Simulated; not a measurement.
Al(NHMe2)Me3 (C5H16AlN): single points at one geometry.

```yaml
crystal:
  periodic: [false, false, false]
  atoms:
    - {symbol: Al, position_ang: [-0.179941, 0.000151, -0.908624]}
    - {symbol: N, position_ang: [-0.199057, -0.016142, 1.184803]}
    - {symbol: C, position_ang: [0.339227, 1.217314, 1.761019]}
    - {symbol: C, position_ang: [0.435840, -1.215593, 1.734255]}
    - {symbol: H, position_ang: [-1.198834, -0.058596, 1.392348]}
    - {symbol: H, position_ang: [-0.210751, 2.079460, 1.362380]}
    - {symbol: H, position_ang: [1.393908, 1.319276, 1.469019]}
    - {symbol: H, position_ang: [0.275120, 1.217269, 2.862548]}
    - {symbol: H, position_ang: [0.364365, -1.249900, 2.834775]}
    - {symbol: H, position_ang: [-0.038679, -2.109507, 1.309063]}
    - {symbol: H, position_ang: [1.497002, -1.222395, 1.448540]}
    - {symbol: C, position_ang: [1.764219, 0.009644, -1.312962]}
    - {symbol: H, position_ang: [1.911168, 0.062675, -2.406932]}
    - {symbol: H, position_ang: [2.295793, -0.899916, -0.981678]}
    - {symbol: H, position_ang: [2.305603, 0.877737, -0.896249]}
    - {symbol: C, position_ang: [-1.185038, 1.676606, -1.271197]}
    - {symbol: H, position_ang: [-2.146039, 1.742540, -0.728192]}
    - {symbol: H, position_ang: [-1.445712, 1.729221, -2.343667]}
    - {symbol: H, position_ang: [-0.620387, 2.599638, -1.050862]}
    - {symbol: C, position_ang: [-1.176099, -1.679039, -1.285206]}
    - {symbol: H, position_ang: [-2.137004, -1.753882, -0.742748]}
    - {symbol: H, position_ang: [-0.607743, -2.601749, -1.072338]}
    - {symbol: H, position_ang: [-1.436960, -1.724822, -2.358082]}
basis:
  gaussian: {orbitals: 6-31G}
hamiltonian: {xc: {name: B3LYP}, dispersion: d4}
scf: {omitted_lower_state_checks: [starts]}
output: {orbitals: {seedname: orbitals}}
```

The file start.molden holds the orbitals of an earlier run on this structure, at another level or in another basis.

```sh
$ dft run in.yaml --threads 2 --pin off --events-out ev --progress --plain --max-ram 20480MiB --backend cuda --devices 0, --max-vram 18GiB
```

Output, abridged:

```
Functional definition: B3LYP
1417 factors; integrals over basis functions are off by at most 1.8e-4 eV
mean field evaluation 1: about -13514.5841 eV, gradient 8.6e1 eV
mean field evaluation 2: about -13506.8203 eV, gradient 9.7e1 eV
mean field evaluation 4: about -13532.3519 eV, gradient 4.3e0 eV
mean field evaluation 8: about -13532.7290 eV, gradient 9.7e-2 eV
mean field evaluation 16: about -13532.7290 eV, gradient 1.0e-5 eV
mean field -13532.72903965 eV, -497.3186193938 hartree, gradient 1.0e-5 eV, S^2 0.000000; 0 other end points of the search recorded, 0 dependent functions left out
reference -13532.72932999 eV, -497.3186300639 hartree; 33, 33 occupied and 66, 66 virtual orbitals, 1417 factors
Total energy: -13533.56241410 eV, -497.3492453401 hartree
Checks for a lower state left out: starts
```

Hardware: 2 threads of AMD EPYC 7R13 on a shared host and a share (18 GiB) of an NVIDIA H100 80GB HBM3. Wall time 1.2 s, peak host memory 0.79 GiB.

As the first input, with `gaussian: {orbitals: def2-SVP, initial_orbitals: start.molden}`, `hamiltonian: {xc: pbe0, dispersion: d4}` (abridged; 1.4 s):

```
Functional definition: PBE0
mean field -13515.66708451 eV, -496.6916041075 hartree, gradient 9.2e-6 eV, S^2 0.000000
Total energy: -13516.12497840 eV, -496.7084313978 hartree
Checks for a lower state left out: starts
```

The first input with `gaussian: {orbitals: def2-TZVP, initial_orbitals: start.molden}`, `hamiltonian: {xc: pbe}`, `correlation: {method: rpa}` and without the key `output` (abridged; 2.6 s):

```
Functional definition: PBE
mean field -13523.47140507 eV, -496.9784075983 hartree, gradient 1.6e-6 eV, S^2 0.000000
11 core orbitals not correlated: weight in the atoms' cores, before any rotation towards them, 1.000 or more for the frozen orbitals, at most 0.000 for the correlated occupied ones
Total energy: -13526.06227055 eV, -497.0736201486 hartree
Checks for a lower state left out: starts
```

First input, but with `gaussian: {orbitals: def2-TZVP, initial_orbitals: start.molden}`, `hamiltonian: {xc: pbe, dispersion: d4}`, `output: {forces: true, orbitals: {seedname: orbitals}}` (abridged; 1.9 s):

```
Functional definition: PBE
mean field -13523.47158813 eV, -496.9784143254 hartree, gradient 1.4e-5 eV, S^2 0.000000
Total energy: -13524.00214133 eV, -496.9979117961 hartree
Atom 0 force     0.012089     0.001062    -0.005554 eV/Å
Atom 1 force    -0.184093    -0.004092    -0.328467 eV/Å
Atom 2 force     0.170186     0.352064     0.169306 eV/Å
Atom 3 force     0.196014    -0.341799     0.162256 eV/Å
Atom 4 force    -0.152725    -0.006327     0.044557 eV/Å
Atom 5 force     0.008615    -0.034063     0.009178 eV/Å
Atom 6 force    -0.030992    -0.018609     0.008290 eV/Å
Atom 7 force     0.006096     0.000865    -0.010845 eV/Å
Atom 8 force     0.005937     0.000080    -0.010882 eV/Å
Atom 9 force     0.004952     0.034602     0.010628 eV/Å
Atom 10 force    -0.032853     0.015717     0.007896 eV/Å
Atom 11 force     0.122276     0.003447    -0.036580 eV/Å
Atom 12 force    -0.000525    -0.002788     0.039844 eV/Å
Atom 13 force    -0.021390     0.041339    -0.009968 eV/Å
Atom 14 force    -0.022758    -0.040935    -0.014610 eV/Å
Atom 15 force    -0.060509     0.105269    -0.037390 eV/Å
Atom 16 force     0.038940     0.000343    -0.017369 eV/Å
Atom 17 force     0.005925     0.001122     0.040872 eV/Å
Atom 18 force    -0.026177    -0.040528    -0.003238 eV/Å
Atom 19 force    -0.061920    -0.110028    -0.039096 eV/Å
Atom 20 force     0.043591     0.000714    -0.019850 eV/Å
Atom 21 force    -0.028441     0.043743    -0.003888 eV/Å
Atom 22 force     0.007763    -0.001200     0.044911 eV/Å
Dipole moment:     0.013779    -0.007105     0.973933 e Å
Checks for a lower state left out: starts
```

As the first input, with `hamiltonian: {xc: hf}` (abridged; 1.1 s):

```
Functional definition: HF
mean field -13467.40712626 eV, -494.9180833537 hartree, gradient 4.9e-5 eV, S^2 0.000000
Total energy: -13467.40712626 eV, -494.9180833537 hartree
Checks for a lower state left out: starts
```

First input, but with `gaussian: {orbitals: def2-TZVP, initial_orbitals: start.molden}`, `hamiltonian: {xc: {name: B97M-V}}` (abridged; 2.6 s):

```
Functional definition: B97M-V
mean field -13535.52600700 eV, -497.4214060481 hartree, gradient 1.2e-5 eV, S^2 0.000000
Total energy: -13535.52608856 eV, -497.4214090454 hartree
Checks for a lower state left out: starts
```

The first input with `gaussian: {orbitals: STO-3G}`, `hamiltonian: {xc: hf}` (abridged; 1 s):

```
Functional definition: HF
mean field -13311.64134709 eV, -489.1937965511 hartree, gradient 5.4e-5 eV, S^2 0.000000
Total energy: -13311.64134709 eV, -489.1937965511 hartree
Checks for a lower state left out: starts
```

Geometry: PBE0-D4/def2-SVP.

B3LYP takes the VWN-RPA correlation. Correlated methods freeze 11 core orbitals.
